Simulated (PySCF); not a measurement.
The geometry has D11h symmetry (within 0.05 Å) and had no frequency check at the DFT level, so a distortion to lower symmetry isn't ruled out.

Delta-SCF ions had no search for a lower state. 

Cartesian coordinates (Å):
```xyz
22

C     -4.3280     1.3429    -0.0048
C     -3.8239     2.4633    -0.0049
C     -2.9155     3.4701    -0.0047
C     -1.8856     4.1401    -0.0041
C     -0.5770     4.4956    -0.0029
C      0.6516     4.5021    -0.0016
C      1.9446     4.0933     0.0001
C      2.9816     3.4345     0.0015
C      3.8483     2.3916     0.0027
C      4.3649     1.2769     0.0036
C      4.5305    -0.0690     0.0044
C      4.3628    -1.2861     0.0049
C      3.7746    -2.5079     0.0050
C      2.9755    -3.4412     0.0048
C      1.8200    -4.1510     0.0041
C      0.6431    -4.5036     0.0030
C     -0.7127    -4.4758     0.0014
C     -1.8933    -4.1358    -0.0001
C     -3.0188    -3.3794    -0.0015
C     -3.8282    -2.4551    -0.0027
C     -4.3664    -1.2104    -0.0037
C     -4.5478     0.0047    -0.0044
```
Charge 0, multiplicity 1.

Task: Estimate the LUMO, HOMO, vertical ionisation energy (Delta-SCF), vertical electron affinity (Delta-SCF) and total energy that CAM-B3LYP-D3(BJ)/def2-SVP (PySCF) returns for this input.

Result: 
```
Quantity                                      Result
--------------------------------------  ------------
LUMO                                        -2.45 eV
HOMO                                        -7.78 eV
vertical ionisation energy (Delta-SCF)       8.13 eV
vertical electron affinity (Delta-SCF)       2.08 eV
total energy                            -836.5612 Ha
```
